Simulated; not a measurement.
Values are calculated unless marked as measured or tabulated.
Neutral flerovium, configuration [Rn] 5f14 6d10 7s2 7p2 (a chosen configuration; the ground configuration is not known).

Code: a radial shooting solver on a logarithmic mesh with Libxc functionals. Model: Dirac Kohn-Sham, PBE, spin-unpolarised, spherical densities, finite nucleus; open shells are shared between the two j in proportion to 2j + 1; Fermi nuclear charge, rms radius 6.1 fm (estimated from 0.836 A^(1/3) + 0.57 fm).

Energy parts (hartree):
| part | energy |
|---|---|
| total | -49746.0489 |
| kinetic | 72517.5102 |
| electron-nucleus | -139148.3561 |
| Hartree | 17614.3431 |
| exchange-correlation | -729.5461 |

Orbitals (lengths in bohr, moments of r in powers of bohr; r(90%) holds 90 % of the orbital's charge):
| orbital | occ. | eigenvalue (hartree) | r(90%) | small-component weight |
|---|---|---|---|---|
| 1s1/2 | 2 | -7383.669 | 0.0182 | 2.15e-01 |
| 2s1/2 | 2 | -1513.490 | 0.0631 | 5.35e-02 |
| 2p1/2 | 2 | -1478.534 | 0.0528 | 5.44e-02 |
| 2p3/2 | 4 | -1037.054 | 0.0713 | 4.04e-02 |
| 3s1/2 | 2 | -407.1981 | 0.154 | 1.88e-02 |
| 3p1/2 | 2 | -389.2582 | 0.146 | 1.90e-02 |
| 3p3/2 | 4 | -282.2032 | 0.180 | 1.48e-02 |
| 3d3/2 | 4 | -253.2981 | 0.159 | 1.47e-02 |
| 3d5/2 | 6 | -235.4439 | 0.167 | 1.39e-02 |
| 4s1/2 | 2 | -117.3445 | 0.319 | 7.37e-03 |
| 4p1/2 | 2 | -108.3708 | 0.316 | 7.32e-03 |
| 4p3/2 | 4 | -77.69711 | 0.377 | 5.71e-03 |
| 4d3/2 | 4 | -63.58261 | 0.373 | 5.48e-03 |
| 4d5/2 | 6 | -58.72998 | 0.389 | 5.15e-03 |
| 4f5/2 | 6 | -40.23336 | 0.370 | 4.80e-03 |
| 4f7/2 | 8 | -38.79745 | 0.377 | 4.66e-03 |
| 5s1/2 | 2 | -30.98619 | 0.616 | 2.82e-03 |
| 5p1/2 | 2 | -26.90878 | 0.629 | 2.72e-03 |
| 5p3/2 | 4 | -18.02123 | 0.750 | 2.06e-03 |
| 5d3/2 | 4 | -12.04187 | 0.803 | 1.82e-03 |
| 5d5/2 | 6 | -10.79966 | 0.840 | 1.69e-03 |
| 6s1/2 | 2 | -5.89786 | 1.24 | 8.64e-04 |
| 6p1/2 | 2 | -4.38653 | 1.33 | 7.68e-04 |
| 5f5/2 | 6 | -3.70881 | 0.999 | 1.26e-03 |
| 5f7/2 | 8 | -3.43798 | 1.02 | 1.21e-03 |
| 6p3/2 | 4 | -2.45675 | 1.66 | 5.09e-04 |
| 6d3/2 | 4 | -0.71702 | 2.21 | 3.11e-04 |
| 7s1/2 | 2 | -0.55995 | 3.16 | 1.44e-04 |
| 6d5/2 | 6 | -0.55848 | 2.40 | 2.68e-04 |
| 7p1/2 | 0.666667 | -0.24349 | 4.06 | 8.96e-05 |
| 7p3/2 | 1.33333 | -0.09269 | 6.20 | 3.69e-05 |

The highest occupied level is 7p3/2 at -2.522 eV. Summed over all electrons, <r^2> = 94.92 bohr^2, which gives a Langevin (diamagnetic) susceptibility term of -75.2 x 10^-6 cm^3/mol. The density falls to 0.001 e/bohr^3 at r = 4.79 bohr. The electron density at the nucleus is 4.196e+07 e/bohr^3.

Timing: the calculation behind this took 0.25 s of wall time on one thread (processor not recorded).
